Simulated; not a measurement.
Results of a calculation; reference values are marked as such.
Q: All-electron atom: Pu in [Rn] 5f6 7s2. Level of theory: Dirac Kohn-Sham, exchange-only PBE, spin-unpolarised, spherical densities, finite nucleus; open shells fill j = l - 1/2 first; Fermi nuclear charge, rms radius 5.8948 fm (a radial shooting solver on a logarithmic mesh with Libxc functionals).

Spin-orbit splittings of the eigenvalues, e(l+1/2) - e(l-1/2), with zeta = 2 splitting/(2l+1) and mean radii in bohr:

shell  occ.  splitting (eV)  zeta (eV)  <r> j=l-1/2  <r> j=l+1/2
2p        6            4261       2841      0.04413      0.05463
3p        6           987.3      658.2       0.1336       0.1525
3d       10           198.0      79.19       0.1313       0.1369
4p        6           260.2      173.5       0.3070       0.3440
4d       10           47.54      19.02       0.3398       0.3508
4f       14           12.62      3.606       0.3380       0.3433
5p        6           63.16      42.11       0.6642       0.7439
5d       10           9.382      3.753       0.8288       0.8570
5f        6          0.9797     0.2799        1.451        1.565
6p        6               ?          ?        1.599        1.867

Estimate the 6p splitting.

A: 9.768 eV (zeta = 6.512 eV).

Run time: the calculation behind this took 0.28 s (wall time) on one thread (processor not recorded).
